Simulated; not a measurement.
`[AlH2][C@@H]1O[Si@H]1Cl` + H₂ → `[AlH2][CH]1O[SiH2]1` + HCl at 700 K and 1 bar (hydrogenolysis of the Si–Cl bond).

Computed with an electronic-structure code on PBE0-D4/def2-TZVP structures; ΔE is electronic, products minus reactants. CCSD(T)/CBS adds triple-zeta CCSD(T) − MP2 to the extrapolated MP2 energy (def2 sets, frozen cores). This one scheme is used for every species.

| species | CCSD(T)/CBS energy (Eh) | H − E (kJ/mol) | S (J/(mol·K)) |
| --- | --- | --- | --- |
| `[AlH2][C@@H]1O[Si@H]1Cl` | -1106.51804 | 193.6 | 475.6 |
| H₂ | -1.17544 | 46.8 | 155.3 |
| `[AlH2][CH]1O[SiH2]1` | -647.28064 | 202.5 | 432.7 |
| HCl | -460.38127 | 38.4 | 211.8 |

H − E and S are ideal-gas, rigid-rotor, harmonic terms from PBE0-D4/def2-TZVP, for one conformer and one mirror image of each species. For small species the MP2-based limit differs from directly extrapolated CCSD(T) by up to some mEh (0.8 for H₂); such offsets cancel only in part. 1 Eh = 2625.50 kJ/mol, R = 8.31446 J/(mol·K).

Problem. By hand: ΔE, ΔH, ΔS and ΔG.

Solution. ΔE = (-647.28064) + (-460.38127) − (-1106.51804) − (-1.17544) = 0.03157 Eh = 82.9 kJ/mol. Δ(H − E) = 202.5 + 38.4 − 193.6 − 46.8 = 0.5, so ΔH = 83.4 kJ/mol. ΔS = 432.7 + 211.8 − 475.6 − 155.3 = 13.6 J/(mol·K). ΔG = 83.4 − 700 × (13.6)/1000 = 73.9 kJ/mol.

Problem. By hand: the equilibrium constant, and the temperature at which ΔG would vanish if ΔH and ΔS stayed fixed.

Solution. log₁₀ K = −ΔG/(RT ln 10) = -5.5. ΔG = 0 at ΔH/ΔS = 6132 K, far beyond where these terms or the molecules hold.

The number of gas molecules stays the same, so ΔS is small and ΔH decides. A doubt of 5 kJ/mol in ΔE shifts log₁₀ K by 0.4 here. Other conformers and mirror images would add mixing entropy, several J/(mol·K) or more a flexible species. These are equilibria of isolated gas molecules and say nothing of rates. Largest T1 diagnostic: 0.014 (customary marks: 0.02 for closed shells, 0.045 for open ones).

Wall times of runs on species here (2 to 9 atoms): PBE0-D4/def2-TZVP relaxation (4 runs), 0.15 to 46 s each; PBE0-D4/def2-TZVP vibrational analysis (4 runs), 0.15 s to 2.5 min each. They ran on 2 to 4 threads of Arm Neoverse V1 (where recorded). Some hosts were shared, and the program was a development build.
